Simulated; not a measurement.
Reactions of CH$_{8}$BNSi, SMILES `B[SiH2]CN`.

Program: an electronic-structure code. Geometries: PBE0-D4/def2-TZVP. ΔE: electronic, gas phase. CCSD(T)/CBS adds triple-zeta CCSD(T) − MP2 to the extrapolated MP2 energy (def2 sets, frozen cores). This one scheme is used for every species. DFT in def2-TZVPP. B3LYP here is the variant with VWN-RPA as its local correlation; programs differ in this. One conformer a species, not always the lowest.

| reaction | CCSD/CBS(def2) (kJ/mol) | B2PLYP (kJ/mol) | B3LYP-D4 (kJ/mol) |
| --- | --- | --- | --- |
| `B[SiH2]CN` + `CC(=S)CF` → `NC[SiH2]F` + `BCC(C)=S` | -262 | -258 | -251 |
| `B[SiH2]CN` + H–F → `NC[SiH2]F` + BH₃ | -157 | -164 | -158 |
| `B[SiH2]CN` + `C[CH]1[NH][AlH]1` → `B[SiH2][CH]1[NH][AlH]1` + `CCN` | -20 | -19 | -20 |
| `B[SiH2]CN` + `O[SiH2]S[SiH3]` → `BO[SiH2]S[SiH3]` + `NC[SiH3]` | -160 | -165 | -165 |
| `B[SiH2]CN` + `CSC=N` → `BN=CSC` + `NC[SiH3]` | -138 | -153 | -157 |
| `B[SiH2]CN` + `BO` → `BO[SiH2]B` + CH₃NH₂ | -99 | -100 | -97 |
| `B[SiH2]CN` + `C#CC1[SiH2]S1` → `BC1[SiH2]S1` + `C#C[SiH2]CN` | -126 | -125 | -120 |
| `B[SiH2]CN` + `[SiH3]S` → `B[SiH2]CS[SiH3]` + NH₃ | -36 | -32 | -36 |
| `B[SiH2]CN` + `[NH2][AlH][OH]` → `B[O][AlH][NH2]` + `NC[SiH3]` | -168 | -177 | -175 |
| `B[SiH2]CN` + `CC(O)[SiH3]` → `BOC(C)[SiH3]` + `NC[SiH3]` | -175 | -184 | -183 |

Give the CCSD(T)/CBS values in the same order. (An estimate is asked.)

The calculation gave: -261, -154, -21, -160, -141, -95, -128, -40, -167, -176 kJ/mol.

Largest T1 diagnostic: 0.015, for `BCC(C)=S`.

Wall times of runs on species here (2 to 14 atoms): PBE0-D4/def2-TZVPP single point (27 runs), 0.15 to 6 s each; B3LYP-D4/def2-TZVPP single point (27 runs), 0.25 to 9 s each; CCSD(T)/def2-TZVPP single point (27 runs), 0.25 s to 13 min each; PBE0-D4/def2-TZVP vibrational analysis (20 runs), 1.2 s to 3.7 min each. They ran on 2 to 4 threads of various AMD EPYC, Arm Neoverse and Intel Xeon processors (where recorded). Some hosts were shared, and the program was a development build.
